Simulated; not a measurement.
Reactions of `N[SiH2][Se][SiH3]`.

Gas-phase electronic energies from the program, PBE0-D4/def2-TZVP geometries. CCSD(T)/CBS is the MP2 limit (def2-TZVPP, def2-QZVPP) plus CCSD(T) − MP2 in def2-TZVPP, frozen cores. This one scheme is used for every species. DFT in def2-TZVPP. Elements past krypton have def2 core potentials. For Ge, Se, Sn outer-core shells are correlated without core-valence functions, which leaves a few kJ/mol of doubt a bond. Scalar relativity is left out up to krypton. Each species was taken in one conformer, which may not be the lowest.

```tsv
reaction	ωB97M-V (eV)	CCSD(T)/CBS(def2) (eV)
`N[SiH2][Se][SiH3]` + `CBN[SiH3]` → `CBN([SiH3])[SiH3]` + `N[SiH2][SeH]`	0.30	0.31
`N[SiH2][Se][SiH3]` + `N[SiH](O)Cl` → `N[SiH2]O[SiH](N)Cl` + `[SiH3][SeH]`	-0.53	-0.50
`N[SiH2][Se][SiH3]` + `[SiH3]C[O][SnH3]` → `[SiH3]C[Se][SiH3]` + `N[SiH2][O][SnH3]`	-1.17	-1.20
`N[SiH2][Se][SiH3]` + acetylene → `C#C[Se][SiH3]` + `N[SiH3]`	1.22	1.25
`N[SiH2][Se][SiH3]` + `S[SiH]1CO1` → `[SiH3]S[SiH]1CO1` + `N[SiH2][SeH]`	0.05	0.06
`N[SiH2][Se][SiH3]` + `[AlH2][SiH2]Cl` → `[AlH2][Se][SiH3]` + `N[SiH2][SiH2]Cl`	-0.56	-0.55
`N[SiH2][Se][SiH3]` + `[NH2][SnH3]` → `[SiH3][NH][SnH3]` + `N[SiH2][SeH]`	0.09	0.09
`N[SiH2][Se][SiH3]` + `CS[SiH2][GeH3]` → `CS[SiH2][SiH2]N` + `[SiH3][Se][GeH3]`	0.37	0.37
`N[SiH2][Se][SiH3]` + `CC(C)S` → `CC(C)S[SiH3]` + `N[SiH2][SeH]`	0.12	0.13
`N[SiH2][Se][SiH3]` + `O[SiH2][SiH3]` → `N[SiH2]O[SiH2][SiH3]` + `[SiH3][SeH]`	-0.59	-0.55
```

Largest T1 diagnostic: 0.014, for `[SiH3]C[O][SnH3]`.

Wall times of runs on species here (4 to 15 atoms): PBE0-D4/def2-TZVPP single point (27 runs), 0.4 to 9.5 s each on 2 to 4 threads, plus one NVIDIA H100 GPU for 5 of the runs; PBE0-D4/def2-TZVP vibrational analysis (18 runs), 6 s to 3.5 min each on 2 to 4 threads, plus one NVIDIA H100 GPU for one of the runs. They ran on various AMD EPYC, Arm Neoverse and Intel Xeon processors (where recorded). Some hosts and some GPUs were shared, and the program was a development build.
